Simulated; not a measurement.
Reaction (redistribution): `O[CH2][Al]([F])[Cl]` + `BC(C)[SeH]` → `[F][Al]([Cl])[SeH]` + `BC(C)CO`

Isolated molecules relaxed with PBE0-D4/def2-TZVP; ΔE leaves out vibrations. CCSD(T)/CBS adds triple-zeta CCSD(T) − MP2 to the extrapolated MP2 energy (def2 sets, frozen cores). DFT in def2-TZVPP. B3LYP here is the variant with VWN-RPA as its local correlation; programs differ in this. For Se outer-core shells are correlated without core-valence functions, which leaves a few kJ/mol of doubt a bond. Scalar relativity is left out up to krypton. One conformer a species, not always the lowest. Close contacts that the SMILES don't draw, and that count in the energies: O···B 1.76 Å in `BC(C)CO`.

| level | ΔE (eV) |
| --- | --- |
| B3LYP-D4 | -1.47 |
| MP2/def2-QZVPP | -1.65 |

**Question.** What does CCSD(T)/CBS give? (Estimate.)

**Answer.** The calculation gave: -1.61 eV. The listed levels differ from it by 0.14, -0.04 eV.

Largest T1 diagnostic among the species: 0.011.

From PBE to PBE0 (25 % exact exchange), in def2-TZVPP and without D4, ΔE moves by −0.07 eV. In def2-TZVPP, CCSD(T) changes the Hartree–Fock value by −0.17 eV (the triples alone add −0.03 eV) and MP2 changes it by −0.21 eV.

CCSD(T)/CBS has its own doubt, a few kJ/mol and more with outer-core shells, so smaller differences from it don't rank the levels.

Wall-clock times of runs on species here (5 to 14 atoms): PBE0-D4/def2-TZVPP single point (4 runs), 2.6 to 4.7 s each; MP2/def2-QZVPP single point (4 runs), 17 to 34 s each; PBE0-D4/def2-TZVP relaxation (4 runs), 29 to 80 s each; CCSD(T)/def2-TZVPP single point (4 runs), 73 s to 4.2 min each. They ran on 2 to 4 threads of Arm Neoverse V1 or Arm Neoverse V2 (where recorded). Some hosts were shared, and the program was a development build.
